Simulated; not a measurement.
Reaction (ligand exchange at the Si–O bond): `CO[Si](O)(O)O[SiH3]` + `O[Si]S` → `[SiH3]O[Si]S` + `CO[Si](O)(O)O`

Calculated with an electronic-structure code (gas phase, PBE0-D4/def2-TZVP geometries, no zero-point term in ΔE). CBS: MP2 limit from def2 TZ/QZ plus the TZ coupled-cluster correction, frozen cores. This one scheme is used for every species. Functionals use def2-TZVPP. One conformer a species, not always the lowest.

```tsv
level	ΔE (kJ/mol)
r2SCAN	9.9
SCS-MP2/def2-TZVPP	9.7
MP2/def2-QZVPP	9.4
HF/CBS(def2)	13.8
```

Question: What does CCSD(T)/CBS give? (Estimate.)

Answer: Computed: +10.9 kJ/mol. The listed levels differ from it by -1.0, -1.2, -1.5, 2.9 kJ/mol.

Largest T1 diagnostic among the species: 0.015.

CCSD(T)/CBS has its own doubt, a few kJ/mol and more with outer-core shells, so smaller differences from it don't rank the levels.

Wall times of runs on species here: CCSD(T)/def2-QZVPP single point (2 runs), 8 s to 9 min each. They ran on 2 threads of AMD EPYC 7R13 (where recorded), plus one NVIDIA H100 GPU for one of the runs. Some shared hosts and GPUs; development build.
